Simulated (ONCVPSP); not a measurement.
Tm (Z = 69): variants of one ONCV potential

Base potential:

ONCVPSP 4.0.1 input, shortened (lines: element, Z, core and valence counts, functional; n l f; lmax; l rc ep ncon nbas qcut; lloc lpopt rc5 dvloc0; l nproj debl; icmod fcfact rcfact), PBE, scalar-relativistic:

```
  Tm 69.00   10    3        4      upf
    1    0    2.00
    2    0    2.00
    2    1    6.00
    3    0    2.00
    3    1    6.00
    3    2   10.00
    4    0    2.00
    4    1    6.00
    4    2   10.00
    5    0    2.00
    4    3   13.00
    5    1    6.00
    6    0    1.75
    3
    0    3.10    0.00    5   10    1.90
    1    1.45    0.00    4    8    6.10
    2    2.90    0.05    4    7    3.70
    3    0.85    0.00    4    8   20.20
    3    5    0.85    0.00
    0    2    3.60
    1    2    0.30
    2    2    3.00
    3    0    3.60
    3    2.50    1.10
```

In the p channel the program set the typed energies aside and used -1.046, 0.250 Ha. In the d channel the program set the typed energies aside and used -0.077, 2.923 Ha.

All-electron outer shells of the reference configuration (PBE, scalar-relativistic, ld1.x):

| shell | level (eV) | outermost node (bohr) | outermost maximum (bohr) |
| --- | --- | --- | --- |
| 5p | -28.46 | 0.63 | 1.26 |
| 6s | -5.13 | 1.49 | 3.29 |
| 4f | -4.63 | – | 0.50 |

Cutoffs, loose and tight: the cutoffs (Ha) at which the residual kinetic energy of the hardest occupied pseudo-wave falls to 1 and 0.1 mHa per electron. They do not see the model core or the augmentation charge, which bear on the density cutoff. Test errors are all-electron minus pseudo excitation energies from the reference, over the configurations 4f13 5p6 6s2; 4f13 5p6 6s1; 4f13 5p6 6s0; 4f12 5p6 6s0. A dash means not determined; rows that change the core or the reference have their own tests.

A true bound ghost makes a file unfit for plane-wave use even where its test errors are small: the radial tests pick states by their node count and pass the ghost by.

| change | outcome | cutoff, loose | cutoff, tight | bound ghosts | GHOST(+) flags above zero | largest test error (meV) |
| --- | --- | --- | --- | --- | --- | --- |
| base | generated, projector energies reset by the program | 175 Ha | 199 Ha | s, p, d | s | tests left out (the all-electron energies of this program are off by 10 to 40 meV for near-neutral 4f atoms) |
| all radii but the core radius scaled by about 0.77 (s 2.40, p 1.12, d 2.24, f 0.66 bohr) | failed: optimize: ERROR ps0norm > uunorm, code will stop | – | – | – | – | – |
| all radii but the core radius scaled by about 0.87 (s 2.70, p 1.26, d 2.52, f 0.74 bohr) | generated, projector energies reset by the program | 195 Ha | 486 Ha | s, p, d | s | tests left out (the all-electron energies of this program are off by 10 to 40 meV for near-neutral 4f atoms) |
| all radii but the core radius scaled by about 0.95 (s 2.94, p 1.38, d 2.74, f 0.80 bohr) | generated, projector energies reset by the program | 182 Ha | 282 Ha | s, p, d | s | tests left out (the all-electron energies of this program are off by 10 to 40 meV for near-neutral 4f atoms) |
| all radii but the core radius scaled by about 1.23 (s 3.82, p 1.80, d 3.58, f 1.04 bohr) | generated, projector energies reset by the program | 158 Ha | 180 Ha | s, p, d | none | tests left out (the all-electron energies of this program are off by 10 to 40 meV for near-neutral 4f atoms) |

**Question.** What comes out with this change to the base: all radii but the core radius scaled by about 1.31 (s 4.06, p 1.90, d 3.80, f 1.12 bohr)?

**Answer.** outcome: generated, projector energies reset by the program; cutoff, loose: 162 Ha; cutoff, tight: 182 Ha; bound ghosts: s, p, d; GHOST(+) flags above zero: s; largest test error (meV): tests left out (the all-electron energies of this program are off by 10 to 40 meV for near-neutral 4f atoms).

**Question.** What comes out with this change to the base: all radii but the core radius scaled by about 1.16 (s 3.58, p 1.68, d 3.36, f 0.98 bohr)?

**Answer.** outcome: generated, projector energies reset by the program; cutoff, loose: 159 Ha; cutoff, tight: 183 Ha; bound ghosts: s, p, d; GHOST(+) flags above zero: s; largest test error (meV): tests left out (the all-electron energies of this program are off by 10 to 40 meV for near-neutral 4f atoms).

**Question.** What comes out with this change to the base: all radii but the core radius scaled by about 1.09 (s 3.38, p 1.58, d 3.16, f 0.92 bohr)?

**Answer.** outcome: generated, projector energies reset by the program; cutoff, loose: 165 Ha; cutoff, tight: 188 Ha; bound ghosts: s, p, d; GHOST(+) flags above zero: s; largest test error (meV): tests left out (the all-electron energies of this program are off by 10 to 40 meV for near-neutral 4f atoms).

Reading the sweep of the scale of all radii but the core radius (base = 1) (base included, trends over the rows without a ghost): Bound ghosts are found at 0.87, 0.95, 1, 1.09, 1.16, 1.23, 1.31. Every judged row has one, so this setting neither creates nor removes them. The generation fails at 0.77.

Time and hardware: 8 timed runs behind this (1 unconverged or failed) lasted 0.78 to 7.9 s of wall time each (median 7.5 s), on one thread (processor not recorded).
